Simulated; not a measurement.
Values are calculated unless marked as measured or tabulated.
Problem. Am56+, configuration [Kr] 4d3 (the NIST ground configuration). Code: a radial shooting solver on a logarithmic mesh with Libxc functionals. Model: Dirac Kohn-Sham, LB94 model potential, spin-unpolarised, spherical densities, finite nucleus; open shells fill j = l - 1/2 first; Fermi nuclear charge, rms radius 5.9048 fm. Some entries of the table are withheld. Estimate them.

| orbital | occ. | eigenvalue (hartree) | <1/r> (bohr^-1) | <r> (bohr) |
|---|---|---|---|---|
| 1s1/2 | 2 | (1) | (2) | 0.01300 |
| 2s1/2 | 2 | -986.7408 | (3) | 0.05367 |
| 2p1/2 | 2 | -958.3853 | 33.18 | 0.04320 |
| 2p3/2 | 4 | -791.8778 | 23.71 | 0.05383 |
| 3s1/2 | 2 | (4) | 12.15 | 0.1386 |
| 3p1/2 | 2 | -320.4235 | 12.08 | 0.1297 |
| 3p3/2 | 4 | -280.7365 | 9.588 | 0.1478 |
| 3d3/2 | 4 | -260.3986 | 9.471 | 0.1270 |
| 3d5/2 | 6 | -252.4069 | 8.985 | 0.1323 |
| 4s1/2 | 2 | -155.7752 | 5.727 | (5) |
| 4p1/2 | 2 | -149.9838 | 5.662 | 0.2746 |
| 4p3/2 | 4 | -136.8652 | 4.779 | 0.3020 |
| 4d3/2 | 3 | -127.9549 | (6) | 0.2883 |
| 4d5/2 | 0 | -125.2958 | (7) | 0.2956 |

Solution. 
(1) 1s1/2 eigenvalue (hartree): -4724.743
(2) 1s1/2 <1/r> (bohr^-1): 129.9
(3) 2s1/2 <1/r> (bohr^-1): 33.14
(4) 3s1/2 eigenvalue (hartree): -333.3789
(5) 4s1/2 <r> (bohr): 0.2800
(6) 4d3/2 <1/r> (bohr^-1): 4.672
(7) 4d5/2 <1/r> (bohr^-1): 4.498

Cost: the calculation behind this took 0.06 s of wall time on one thread (processor not recorded).
